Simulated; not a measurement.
The numbers below are computed, except where a source is named.
Th4+, 86 electrons, occupied as [Rn].

Level of theory: scalar-relativistic Kohn-Sham, RPBE, spin-unpolarised, spherical densities, finite nucleus; Fermi nuclear charge, rms radius 5.7848 fm (a radial shooting solver on a logarithmic mesh with Libxc functionals).

Energy parts (hartree):
part                       energy
total                 -26431.7682
kinetic                30776.1562
electron-nucleus      -66520.7870
Hartree                 9765.8571
exchange-correlation    -452.9945

Orbitals (lengths in bohr, moments of r in powers of bohr; r(90%) holds 90 % of the orbital's charge):
| orbital | occ. | eigenvalue (hartree) | r(90%) |
|---|---|---|---|
| 1s | 2 | -4040.472 | 0.0261 |
| 2s | 2 | -750.3554 | 0.0924 |
| 2p | 6 | -628.5598 | 0.0897 |
| 3s | 2 | -189.0033 | 0.224 |
| 3p | 6 | -154.9746 | 0.234 |
| 3d | 10 | -124.3517 | 0.220 |
| 4s | 2 | -48.44209 | 0.474 |
| 4p | 6 | -37.30899 | 0.515 |
| 4d | 10 | -25.73100 | 0.549 |
| 4f | 14 | -13.33563 | 0.576 |
| 5s | 2 | -11.61844 | 0.985 |
| 5p | 6 | -8.22540 | 1.12 |
| 5d | 10 | -4.55878 | 1.35 |
| 6s | 2 | -2.87707 | 2.14 |
| 6p | 6 | -2.02175 | 2.57 |

The highest occupied level is 6p at -55.015 eV. The density falls to 0.001 e/bohr^3 at r = 3.50 bohr.

Timing: the calculation behind this took 0.15 s (wall time) on one thread (processor not recorded).
